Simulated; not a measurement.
Kinetic energies: the exact non-interacting value of the Kohn-Sham orbitals and orbital-free approximations, as 100 (|E| - |E exact|)/|E exact|, negative where the magnitude is too small. Species: As [Ar] 3d10 4s2 4p3; Ba [Xe] 6s2; Yb [Xe] 4f14 6s2. Calculated with a radial shooting solver on a logarithmic mesh with Libxc functionals: non-relativistic Kohn-Sham, exchange-only B88, spin-polarised, spherical densities, point nucleus. Every spin shell is full or empty, so the densities are truly spherical. Functionals are evaluated on that one density, not self-consistently.

[
 {"functional": "exact (hartree)", "As": "2234.37", "Ba": "7883.56", "Yb": "13392.3"},
 {"functional": "Thomas-Fermi", "As": "-6.09", "Ba": "-5.15", "Yb": "-4.89"},
 {"functional": "von Weizsacker", "As": "-52.25", "Ba": "-59.95", "Yb": "-62.92"},
 {"functional": "TF + vW", "As": "+41.66", "Ba": "+34.89", "Yb": "+32.19"},
 {"functional": "TF + vW/9", "As": "-0.78", "Ba": "-0.70", "Yb": "-0.77"},
 {"functional": "LC94", "As": "-0.02", "Ba": "+0.03", "Yb": "-0.05"},
 {"functional": "revAPBEK", "As": "+0.29", "Ba": "+0.25", "Yb": "+0.13"},
 {"functional": "Perdew 92", "As": "-0.77", "Ba": "-0.70", "Yb": "-0.76"},
 {"functional": "Thakkar", "As": "-0.51", "Ba": "-0.64", "Yb": "-0.81"},
 {"functional": "Pearson", "As": "-1.16", "Ba": "-0.92", "Yb": "-0.94"}
]

Timing: 3 timed runs behind this took 0.36 to 0.75 s of wall time each, on one thread (processor not recorded).
